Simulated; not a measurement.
Ideal-gas functions of C2H3BO2 (`O=C1CBO1`) at 600 K and 1 bar, from a frequency run at PBE0-D4/def2-TZVP.

Molar mass 69.86 g/mol, point group Cs (symmetry number 1), electronic degeneracy 1, moments of inertia 40.888, 86.928, 124.642 u Å². Harmonic wavenumbers (cm⁻¹, unscaled): 141, 486, 508, 674, 730, 827, 901, 966, 970, 1079, 1092, 1169, 1312, 1400, 1963, 2719, 3101, 3152.

Use S(trans) = R[1.5 ln M + 2.5 ln T − 1.1517]; rotational temperatures θ = 24.2544 K / I; S(rot) = R[ln(√π/σ · √(T³/θAθBθC)) + 1.5]; for each mode x = 1.438777 ν̃/T, S = R[x/(eˣ − 1) − ln(1 − e⁻ˣ)] and H = RT x/(eˣ − 1); 1 cm⁻¹ = 0.0119627 kJ/mol; R = 8.31446 J/(mol·K).

Question: By hand: the entropy, in J/(mol·K).

Answer: Translation 176.4. Rotation: θ = 0.5932, 0.279, 0.1946 K, giving 111.3. Vibration, mode by mode: 17.37, 7.50, 7.17, 5.17, 4.65, 3.86, 3.36, 2.97, 2.95, 2.40, 2.34, 2.02, 1.54, 1.30, 0.43, 0.09, 0.04, 0.04, in all 65.2. Electronic 0.0. Sum 352.9 J/(mol·K).

Question: By hand: H − E and G − E in kJ/mol, counted from the electronic energy.

Answer: Zero-point energy ½ × 23190 × 0.0119627 = 138.7; thermal vibration 23.3; translation, rotation and pV give 4 RT = 20.0. H − E = 182.0 kJ/mol, and G − E = 182.0 − 600 × 352.9/1000 = -29.7 kJ/mol.

Vibration gives 18 % of the entropy, 17.4 J/(mol·K) of it from the mode under 150 cm⁻¹: soft modes count most, and the harmonic formula is weakest for them.

Wall-clock times of runs on this molecule (8 atoms): PBE0-D4/def2-TZVP relaxation, 30 s; PBE0-D4/def2-TZVP vibrational analysis, 1.8 min. They ran on 2 threads of Arm Neoverse V2. The hosts were shared, so the times are rough. The program was a development build.
